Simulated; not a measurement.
Frontier orbitals of C2H7BSiZn, SMILES `[CH3][Zn][CH]1B[SiH2]1`.

Cartesian coordinates in Å:
```
C 0.4661 -1.2711 2.1788
Zn -0.0998 -0.1479 0.7070
C -0.8397 1.1176 -0.6182
B -1.3148 0.4978 -1.8635
Si 0.6146 0.6490 -1.7601
H 1.4259 -0.9327 2.5741
H 0.5799 -2.3031 1.8401
H -0.2679 -1.2533 2.9865
H -1.2503 1.9342 -0.0240
H -2.2951 0.4074 -2.5275
H 1.4980 -0.3697 -1.0939
H 1.4830 1.6718 -2.3991
```

The species carries charge 0 and has multiplicity 1. For Zn the d shell is correlated and the shells below it are frozen. Scalar relativity is left out up to krypton. The geometry is a stationary point of PBE0-D4/def2-TZVP. It is one conformer, not always the lowest. Basis def2-TZVPP.

Orbital energies of one run (eV). Highest occupied ones, from the top: -6.75, -7.99, -8.30, -8.80, -10.86, -11.17, -11.20, -11.69, -13.18, -14.28, -14.78, -14.80, -14.83, -14.89. Empty: -1.04, -0.04, 0.10, 0.57, 1.10, 1.71.

Problem. Which functional gave them?
A. B97M-V
B. r2SCAN0
C. CAM-B3LYP
D. LDA (SPW92)

Solution. B. HOMO energies: r2SCAN0 -6.75, LDA (SPW92) -5.73, CAM-B3LYP -7.87, B97M-V -5.84 eV.

Wall-clock times of runs on this molecule (12 atoms): PBE0-D4/def2-TZVPP single point, 3.5 s; B97M-V/def2-TZVPP single point, 7.5 s; PBE0-D4/def2-TZVP relaxation, 96 s; PBE0-D4/def2-TZVP vibrational analysis, 2.9 min. They ran on 4 threads of Intel Xeon Platinum 8488C. The hosts were shared, so the times are rough. The program was a development build.
